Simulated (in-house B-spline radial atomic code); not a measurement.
Whole-atom quantities along the 66-electron series, configuration [Kr] 4d10 4f14 5s2 5p4. Computed with a B-spline radial code for spherical atoms: non-relativistic Hartree-Fock, average of the configuration, point nuclei.

This level leaves out relativity, spin-orbit splitting included, which matters for heavy ions.

```tsv
ion	Z	E/Z² (Eh)	Σ<r²> (bohr²)	n(0)/Z³ (bohr⁻³)	Lamb diamagnetic shielding (ppm)	repulsion over attraction
Pb16+	82	-2.891	12.912	0.71875	9838.26	0.14458
Bi17+	83	?	?	?	?	?
Po18+	84	-2.9144	11.715	0.71943	10132.7	0.14229
At19+	85	-2.9258	11.185	0.71976	10279.8	0.14115
Rn20+	86	-2.937	10.692	0.72008	10426.8	0.14001
Fr21+	87	-2.948	10.234	0.7204	10573.9	0.13889
Ra22+	88	-2.9589	9.8077	0.72071	10720.8	0.13777
Ac23+	89	?	?	?	?	?
Th24+	90	?	?	?	?	?
Pa25+	91	-2.9903	8.6863	0.72162	11161.5	0.13448
U26+	92	-3.0004	8.3578	0.72191	11308.3	0.13341
Np27+	93	-3.0104	8.0487	0.7222	11455.1	0.13234
Pu28+	94	-3.0202	7.7574	0.72248	11601.8	0.13129
```

**Question.** Fill in the row of Bi17+.

**Answer.** E/Z² (Eh): -2.9028; Σ<r²> (bohr²): 12.289; n(0)/Z³ (bohr⁻³): 0.71909; Lamb diamagnetic shielding (ppm): 9985.5; repulsion over attraction: 0.14343.

**Question.** Fill in the row of Ac23+.

**Answer.** E/Z² (Eh): -2.9695; Σ<r²> (bohr²): 9.4091; n(0)/Z³ (bohr⁻³): 0.72102; Lamb diamagnetic shielding (ppm): 10867.7; repulsion over attraction: 0.13667.

**Question.** Fill in the row of Th24+.

**Answer.** E/Z² (Eh): -2.98; Σ<r²> (bohr²): 9.0361; n(0)/Z³ (bohr⁻³): 0.72132; Lamb diamagnetic shielding (ppm): 11014.6; repulsion over attraction: 0.13557.

**Question.** With what power of Z does the column «Σ<r²> (bohr²)» change over this range?

**Answer.** A fit of the logarithm of its size against log Z from Z = 82 to 94 has slope -3.72. Unscreened non-relativistic hydrogenic orbitals would give -2.

Cost: 13 timed runs behind this took 0.07 to 0.13 s of wall time each (median 0.1 s), on one thread (processor not recorded).
